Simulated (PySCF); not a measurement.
Ligands exchanged one at a time, In SiH3-N(CH3)2. Gas-phase values, no solvent. One relaxed conformer stands for each flexible species; it need not be the lowest. Strings in code marks are SMILES.

Calculation: M06-2X/def2-TZVP // B3LYP-D3(BJ)/def2-SVP in PySCF. Delta-SCF ions had no search for a lower state. Excitations are Tamm–Dancoff values on a coarser integration grid. The basis has no diffuse functions, so Rydberg states are missing or too high.

```
species                                                                               vertical ionisation energy (Delta-SCF) (eV)  LUMO (eV)  S1 oscillator strength  S1–T1 gap (TDA) (eV)  brightest of the four lowest singlets (TDA) (eV)
------------------------------------------------------------------------------------  -------------------------------------------  ---------  ----------------------  --------------------  ------------------------------------------------
0 of 3 SiH3 replaced by N(CH3)2 (`[SiH3][In]([SiH3])[SiH3]`)                                                                 8.65      -1.95                   0.000                  0.49                                              5.78
1 of 3 SiH3 replaced by N(CH3)2 (`[SiH3][In]([N](C)C)[SiH3]` (C–N–In–Si torsion 1°))                                         7.64      -1.22                   0.140                  1.07                                              4.02
2 of 3 SiH3 replaced by N(CH3)2                                                                                              7.39      -0.61                   0.124                  0.75                                              4.08
3 of 3 SiH3 replaced by N(CH3)2 (`C[N](C)[In]([N](C)C)[N](C)C`)                                                              7.56      -0.36                   0.034                  0.50                                              4.75
```
